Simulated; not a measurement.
Reactions of C2H6BBr, SMILES `CBCBr`.

Computed with an electronic-structure code on PBE0-D4/def2-TZVP structures; ΔE is electronic, products minus reactants. CCSD(T)/CBS is the MP2 limit (def2-TZVPP, def2-QZVPP) plus CCSD(T) − MP2 in def2-TZVPP, frozen cores. This one scheme is used for every species. For Br, Ga outer-core shells are correlated without core-valence functions, which leaves a few kJ/mol of doubt a bond. Scalar relativity is left out up to krypton. Each species was taken in one conformer, which may not be the lowest. Close contacts that the SMILES don't draw, and that count in the energies: Br···B 2.47 Å in `CBCBr`; Br···Ga 2.83 Å in `[CH3][GaH][CH2]Br`; Br···B 2.32 Å in `BCBr`.

| reaction | MP2/CBS(def2) (kJ/mol) | CCSD(T)/CBS(def2) (kJ/mol) |
| --- | --- | --- |
| `CBCBr` + H₂O → `CBCO` + HBr | 72 | 62 |
| `CBCBr` + `[CH3][GaH2]` → `[CH3][GaH][CH2]Br` + `BC` | 14 | 15 |
| `CBCBr` + `FCS` → `CBSCF` + `CBr` | -81 | -79 |
| `CBCBr` + `CCC` → `CCCCBr` + `BC` | 52 | 52 |
| `CBCBr` + H–F → `CBCF` + HBr | 73 | 59 |
| `CBCBr` + CH₃OH → `CBOC` + `CBr` | -131 | -133 |
| `CBCBr` + `CSCN` → `CCSCN` + `BCBr` | 46 | 47 |
| `CBCBr` + `F[C]1(S)[NH][AlH]1` → `CS[C]1(F)[NH][AlH]1` + `BCBr` | 46 | 49 |
| `CBCBr` + `NBN` → `CBNBN` + `CBr` | -105 | -107 |

Largest T1 diagnostic: 0.015, for `F[C]1(S)[NH][AlH]1`.

Wall-clock times of runs on species here: PBE0-D4/def2-TZVP vibrational analysis (19 runs), 0.8 s to 5.2 min each. They ran on 2 to 4 threads of various AMD EPYC, Arm Neoverse and Intel Xeon processors (where recorded), plus one NVIDIA H100 GPU for one of the runs. Some shared hosts and GPUs; development build.
